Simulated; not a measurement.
Species: the gallium ion Ga2+. Configuration: [Ar] 3d10 4s1 (the NIST ground configuration). All-electron calculation, scalar-relativistic Kohn-Sham, PBE, spin-polarised, spherical densities, point nucleus; open shells are filled with parallel spins first. Program: a radial shooting solver on a logarithmic mesh with Libxc functionals.

Radial electron density D(r) = 4 pi r^2 rho(r):

| r (bohr) | D(r) (e/bohr) | spin D(r) |
|---|---|---|
| 0.001624 | 0.7243 | 0.000441 |
| 0.001861 | 0.9302 | 0.000566 |
| 0.002132 | 1.192 | 0.000725 |
| 0.002443 | 1.524 | 0.000926 |
| 0.002798 | 1.943 | 0.00118 |
| 0.003206 | 2.469 | 0.00150 |
| 0.003673 | 3.126 | 0.00189 |
| 0.004208 | 3.941 | 0.00238 |
| 0.004783 | 4.880 | 0.00295 |
| 0.00548 | 6.091 | 0.00367 |
| 0.006278 | 7.556 | 0.00453 |
| 0.007192 | 9.305 | 0.00556 |
| 0.00824 | 11.37 | 0.00675 |
| 0.009441 | 13.75 | 0.00810 |
| 0.01082 | 16.46 | 0.00960 |
| 0.01239 | 19.47 | 0.0112 |
| 0.0142 | 22.71 | 0.0128 |
| 0.01627 | 26.06 | 0.0143 |
| 0.01863 | 29.39 | 0.0156 |
| 0.02135 | 32.47 | 0.0165 |
| 0.02446 | 35.07 | 0.0166 |
| 0.02802 | 36.95 | 0.0159 |
| 0.03211 | 37.90 | 0.0141 |
| 0.03678 | 37.81 | 0.0112 |
| 0.04181 | 36.81 | 0.00777 |
| 0.0479 | 35.01 | 0.00377 |
| 0.05487 | 32.93 | 0.000334 |
| 0.06287 | 31.18 | -0.00131 |
| 0.07203 | 30.45 | 0.000133 |
| 0.08252 | 31.23 | 0.00560 |
| 0.09454 | 33.63 | 0.0150 |
| 0.1083 | 37.19 | 0.0268 |
| 0.1241 | 40.92 | 0.0374 |
| 0.1422 | 43.47 | 0.0421 |
| 0.1629 | 43.65 | 0.0367 |
| 0.1866 | 40.90 | 0.0199 |
| 0.2138 | 35.69 | -0.00407 |
| 0.2449 | 29.46 | -0.0258 |
| 0.2806 | 24.16 | -0.0336 |
| 0.3215 | 21.34 | -0.0202 |
| 0.3654 | 21.37 | 0.00899 |
| 0.4186 | 23.41 | 0.0430 |
| 0.4796 | 25.78 | 0.0593 |
| 0.5495 | 26.70 | 0.0443 |
| 0.6296 | 25.28 | 0.00459 |
| 0.7213 | 21.70 | -0.0317 |
| 0.8264 | 16.96 | -0.0267 |
| 0.9467 | 12.18 | 0.0462 |
| 1.085 | 8.170 | 0.187 |
| 1.243 | 5.246 | 0.364 |
| 1.424 | 3.322 | 0.526 |
| 1.631 | 2.129 | 0.623 |
| 1.869 | 1.386 | 0.628 |
| 2.141 | 0.8951 | 0.544 |
| 2.453 | 0.5503 | 0.404 |
| 2.81 | 0.3094 | 0.256 |
| 3.194 | 0.1610 | 0.143 |
| 3.659 | 0.06932 | 0.0648 |
| 4.192 | 0.02467 | 0.0238 |
| 4.803 | 0.006982 | 0.00684 |
| 5.503 | 0.001516 | 0.00150 |
| 6.305 | 0.0002437 | 0.000242 |

D(r) has 3 maxima, at r = 0.0340, 0.154, 0.545 bohr, and minima at 0.0720, 0.343 bohr, inside which lie 2.08, 10.95 electrons.

Time and hardware: the run behind this needed 0.25 s on one thread (processor not recorded).
